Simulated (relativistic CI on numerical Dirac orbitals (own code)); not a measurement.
**Calculated levels, Fl⁸²⁺**

Calculated at this level of theory: Dirac-Coulomb-Breit CI, KLI orbitals optimised for each configuration, QED by a radiative potential, unscaled Slater integrals (own radial code, finite nucleus).

Configurations in the expansion (outside the closed core [Ar] 3d10): 4s2 4p2, 4s2 4p 4d, 4s 4p3, 4s2 4d2, 4s2 4p 4f, 4p4, 4s 4p2 4d, 4s2 4f2, 4s 4p2 4f, 4s2 4d 4f, 4p2 4d2, 4s 4p 4d2, 4p2 4f2, 4p3 4d, 4s 4p 4d 4f, 4p3 4f. Levels of other configurations are missing.

The lowest level is 4s2 4p2 3P_0, with 67 % of that term; Hund's rules for 4s2 4p2 give 3P with J = 0, in agreement.

```
No.      Configuration  Term  J   E (Ry)    %  Landé g  Lifetime (s)
  1            4s2 4p2    3P  0    0.000   67                       
  2            4s2 4p2    3P  1   77.606  100    1.487      1.67e-10
  3            4s2 4p2    1D  2   78.116   66    1.151      5.26e-10
  4        4s 4p3(2P°)   3P°  2   93.477   49    1.492      1.02e-11
  5        4s 4p3(2P°)   1P°  1   95.356   30    1.119      4.29e-14
  6          4s2 4p 4d   3F°  2   99.818   75    0.748      1.30e-11
  7          4s2 4p 4d   3D°  1  102.605   48    0.839      1.33e-14
  8          4s2 4p 4d   3P°  2  114.904   48    1.277      3.51e-13
  9          4s2 4p 4d   3F°  3  115.095   47    1.096      4.18e-13
 10  4s 4p2(1S)<2S> 4d    3D  1  115.865   48    0.472      4.76e-12
 11  4s 4p2(1S)<2S> 4d    3D  2  116.458   30    1.097      4.45e-12
 12  4s 4p2(1S)<2S> 4d    3D  3  130.603   39    1.323      4.19e-13
 13  4s 4p2(1S)<2S> 4d    3D  2  131.713   26    1.040      3.86e-13
 14          4s2 4p 4f    3G  3  138.122   73    0.810      5.52e-13
 15          4s2 4p 4f    3F  2  139.096   45    0.876      5.67e-13
 16          4s2 4p 4f    3D  3  143.121   53    1.192      1.04e-12
 17          4s2 4p 4f    3G  4  143.186   42    1.070      1.32e-12
 18  4s 4p2(1S)<2S> 4f   3F°  2  154.269   47    0.647      4.54e-13
 19  4s 4p2(1S)<2S> 4f   3F°  3  154.529   30    1.044      5.31e-13
 20            4s2 4p2    3P  2  156.242   66    1.315      1.73e-11
 21            4s2 4p2    1S  0  157.462   67               3.22e-11
 22  4s 4p2(1S)<2S> 4f   3F°  4  158.992   40    1.241      1.20e-12
 23  4s 4p2(1S)<2S> 4f   3F°  3  159.562   26    1.013      1.05e-12
 24        4s 4p3(2D°)   3D°  2  170.256   50    1.543      1.06e-13
 25        4s 4p3(2D°)   3D°  3  171.598   98    1.313      1.26e-13
 26        4s 4p3(2P°)   3P°  0  172.239   95               5.61e-14
 27        4s 4p3(2P°)   3P°  1  173.480   36    1.300      3.18e-14
 28        4s 4p3(2D°)   1D°  2  173.524   71    1.085      2.41e-14
 29        4s 4p3(4S°)   3S°  1  173.793   31    1.322      1.93e-14
 30          4s2 4p 4d   3D°  2  179.775   49    1.047      1.48e-14
 31          4s2 4p 4d   3F°  3  179.919   51    1.062      2.34e-14
 32          4s2 4p 4d   3P°  0  180.042   95               1.86e-14
 33          4s2 4p 4d   3P°  1  180.056   53    1.077      1.76e-14
 34                4p4    3P  2  189.259   57    1.298      3.10e-14
 35                4p4    1S  0  190.404   53               3.22e-14
 36          4s2 4p 4d   3F°  4  191.941   99    1.235      5.57e-11
 37  4s 4p2(3P)<4P> 4d    5D  1  192.104   48    1.091      9.52e-13
 38  4s 4p2(3P)<4P> 4d    5D  0  192.173   74               1.62e-13
 39  4s 4p2(3P)<4P> 4d    5F  2  192.206   42    1.057      1.21e-13
 40  4s 4p2(3P)<4P> 4d    5F  3  192.590   39    1.104      5.54e-13
 41          4s2 4p 4d   1D°  2  192.780   44    1.208      5.33e-13
 42  4s 4p2(1D)<2D> 4d    3G  4  193.804   33    1.130      4.06e-12
 43          4s2 4p 4d   3D°  3  194.261   67    1.213      2.07e-13
 44          4s2 4p 4d   1P°  1  194.757   61    1.072      3.05e-13
 45  4s 4p2(3P)<2P> 4d    3F  2  194.780   60    0.922      3.28e-14
 46  4s 4p2(1D)<2D> 4d    1F  3  195.141   28    1.056      2.19e-14
 47  4s 4p2(3P)<2P> 4d    3D  1  195.321   28    1.059      2.09e-14
 48  4s 4p2(1D)<2D> 4d    3D  2  195.577   32    1.334      1.62e-14
 49  4s 4p2(3P)<2P> 4d    3D  1  195.648   34    1.349      2.04e-14
 50  4s 4p2(3P)<2P> 4d    3F  3  195.655   25    1.127      2.05e-14
 51  4s 4p2(1D)<2D> 4d    3D  1  197.479   35    1.005      1.05e-14
 52  4s 4p2(3P)<2P> 4d    3F  2  197.620   29    0.996      1.08e-14
 53  4s 4p2(1D)<2D> 4d    3P  0  197.821   67               1.18e-14
 54            4s2 4d2    3F  2  203.345   62    0.791      8.89e-15
 55            4s2 4d2    3P  0  204.675   57               8.70e-15
 56  4s 4p2(3P)<4P> 4d    5D  4  205.540   46    1.373      3.42e-12
 57  4s 4p2(1D)<2D> 4d    3G  5  206.997   64    1.253      1.82e-11
 58  4s 4p2(3P)<4P> 4d    3P  2  207.056   35    1.363      1.34e-13
 59  4s 4p2(3P)<4P> 4d    3F  3  207.835   39    1.292      2.52e-13
 60  4s 4p2(1D)<2D> 4d    3D  3  208.413   62    1.286      1.15e-13
 61  4s 4p2(3P)<4P> 4d    3P  1  208.578   32    1.155      2.94e-13
 62  4s 4p2(1D)<2D> 4d    3F  4  208.729   39    1.148      1.26e-13
 63  4s 4p2(1D)<2D> 4d    1D  2  208.909   33    1.093      1.03e-13
 64  4s 4p2(3P)<2P> 4d    3D  3  209.304   43    1.232      2.60e-14
 65  4s 4p2(3P)<2P> 4d    3F  4  209.592   62    1.182      4.52e-14
 66  4s 4p2(3P)<4P> 4d    3D  1  209.715   36    0.957      5.78e-14
 67  4s 4p2(1D)<2D> 4d    3S  1  210.600   29    1.295      6.60e-14
 68  4s 4p2(3P)<4P> 4d    3P  0  210.626   53               1.70e-13
 69  4s 4p2(1D)<2D> 4d    3D  2  210.781   40    1.158      3.40e-14
 70        4p3(2P°) 4d   3D°  2  210.867   30    1.023      7.32e-14
```

Energies count from the lowest computed level; ° marks odd parity; lifetimes are radiative, by E1, M1, E2, M2 decay to levels of this space only. Percentages are summed over parent terms; the parents shown are those of the largest component, closed shells are left out there, and <> holds an intermediate term.

The mean weight of the leading LS term, summed over parents, in these 70 levels is 50 %, and that of the leading jj configuration (from the same eigenvectors) 97 %, so jj coupling describes them better and the LS labels are nominal.

At this charge energies of transitions that change n are usually good to better than 1 %, and those within a shell (Δn = 0) to a few per cent.

LS names give the leading component of a level, which can be under half, so a name can repeat, a term be missing and a line seem to break the LS rules.

Cost: the run behind this took 0.66 s (wall time) on one thread (processor not recorded).
